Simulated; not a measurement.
Energy profile

The step: C₂H₈GaN ([CH3][Ga]([CH3])[NH2]) → CH₄GaN ([CH3][Ga][NH]) + CH₄; bonds formed: C2–H4; bonds broken: Ga1–C2, N3–H4 (atoms numbered as in the saddle structure below).

```
12
angstrom
Ga -0.3003 -0.5747 -0.3905
C 0.5181 0.5318 1.4272
N -0.5084 -1.8492 0.7985
H 0.0464 -0.7400 1.4340
C -0.2391 0.5465 -1.9769
H 1.4938 0.7759 0.9962
H -0.1481 1.3957 1.3380
H 0.6913 0.4034 2.5016
H -0.8766 -2.7886 0.7130
H -0.8711 1.4249 -1.8349
H -0.5906 -0.0049 -2.8500
H 0.7847 0.8791 -2.1558
```

Electronic energies by CCSD(T) at an estimated basis limit (MP2 extrapolated from triple and quadruple zeta, plus CCSD(T) − MP2 in triple zeta), on PBE0-D4/def2-TZVP structures; C₂H₈GaN, singlet; no counterpoise correction. Computed with an electronic-structure code (basis: def2-TZVPP and def2-QZVPP); correlated methods freeze the cores. Filled d shells of the heavier atoms are correlated. The def2 sets are not built for correlating such inner shells, so the correlated values are less sure here. Extrapolation: Hartree–Fock as exp(−7.88 √X), correlation as X^−2.97.

Q: Give the profile in kJ/mol, counted from the start structure. (Judge from chemistry; the value comes from the calculation.)

A: By the calculation:
| point | kJ/mol |
| --- | --- |
| start structure | 0.0 |
| saddle | 317.9 |
| end structure | 199.2 |
| separated: CH₄GaN (linked as [CH3][Ga][NH]; Ga1, N3, C5, H9, H10, H11, H12; singlet) + CH₄ (C2, H4, H6, H7, H8; singlet) | 207.9 |

The T1 diagnostic stays at or below 0.021.

For scale, one of the runs: CCSD(T)/def2-TZVPP, 253 basis functions, launched by `dft run in.yaml --threads 8 --pin off --events-out ev --progress --plain --max-ram 19148MiB`. The run took 85 s on 8 CPU threads of an AMD EPYC 7R43 (shared host), with 5.7 GiB of host memory at its peak.
